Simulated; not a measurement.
PBE against PBE0 for Sb(Me)3. Each level is taken at its own relaxed geometries (where no basis is named, def2-TZVP with def2 ECPs; DFT functionals carry a dispersion term only where D3 is named).

The structure compared is the lowest at PBE0 among those that both levels reach and that pass the checks made (modes over 15 cm⁻¹, clear bonding, no singlet with degenerate open orbitals and, where defined, T1 under 0.022 for singlets or 0.03 for open shells and <S²> within 0.1 of the pure value). Its geometry at PBE0:

```xyz
13

Sb    -0.0558     0.0271     1.1770
C      0.1720    -1.8262     0.0939
H      1.0961    -2.3180     0.4002
H      0.2024    -1.6342    -0.9795
H     -0.6653    -2.4877     0.3199
C      1.4922     1.0672     0.0901
H      2.4695     0.6909     0.3952
H      1.4444     2.1334     0.3151
H      1.3653     0.9173    -0.9830
C     -1.6704     0.7621    -0.0528
H     -2.5818     0.2049     0.1678
H     -1.4223     0.6470    -1.1089
H     -1.8460     1.8164     0.1650
```
Charge 0, spin multiplicity 1.

```json
[
 {"quantity": "triplet above singlet (kcal/mol)", "PBE": "?", "r2SCAN": "56.1", "B3LYP (VWN5)": "-", "PBE0": "58.8"},
 {"quantity": "mean C–H bond of the singlet (Å)", "PBE": "?", "r2SCAN": "1.091", "B3LYP (VWN5)": "1.090", "PBE0": "1.091"},
 {"quantity": "mean C–Sb bond of the singlet (Å)", "PBE": "?", "r2SCAN": "2.166", "B3LYP (VWN5)": "2.183", "PBE0": "2.159"},
 {"quantity": "highest mode of the singlet (cm⁻¹)", "PBE": "?", "r2SCAN": "3138", "B3LYP (VWN5)": "3125", "PBE0": "3156"},
 {"quantity": "harmonic zero-point energy of the singlet (kcal/mol)", "PBE": "?", "r2SCAN": "67.68", "B3LYP (VWN5)": "67.67", "PBE0": "68.02"}
]
```

**Question.** Estimate the withheld PBE values from the levels shown.

**Answer.** 
- triplet above singlet (kcal/mol), PBE: 57.6
- mean C–H bond of the singlet (Å), PBE: 1.098
- mean C–Sb bond of the singlet (Å), PBE: 2.184
- highest mode of the singlet (cm⁻¹), PBE: 3077
- harmonic zero-point energy of the singlet (kcal/mol), PBE: 66.00

PBE − PBE0: triplet above singlet (kcal/mol) -1.3; mean C–H bond of the singlet (Å) +0.007; mean C–Sb bond of the singlet (Å) +0.026; highest mode of the singlet (cm⁻¹) -80; harmonic zero-point energy of the singlet (kcal/mol) -2.02.

A dash: that level gave no like point that passes the checks.

Energy differences are electronic, without zero-point terms. Open shells are unrestricted. Singlets are unrestricted at PBE, r2SCAN, PBE0, B3LYP (VWN5). Only some starts were tried; other isomers or loose complexes may lie lower. Multiplicity 5 is left out (a mode under 15 cm⁻¹ at PBE0). Modes are matched by rank, not by symmetry. The multiplicity alone is fixed; the levels may sit in different spatial states. 

PBE0 is itself an approximate functional, so these are differences between two approximations. Differences are taken before rounding.
Like structures have the same bonds, angles within 12° and torsions within 30°; open shells and d-metal species must also agree within 0.045 Å and 12 % in the top mode, and such a diatomic may not be both longer by over 0.015 Å and stiffer by over 3 % at one level, to screen out the grossest mismatches of electronic state.
Spin–orbit coupling is left out, which matters for heavy atoms.
Bonds are judged by distance (1.2 times the sum of covalent radii, 1.32 for bridging hydrogen, 1.5 where pieces are held stiffly; atoms across a flat four-ring of two O, N, S or halogen bridges, and doubly bridged s-block atoms, are not joined).
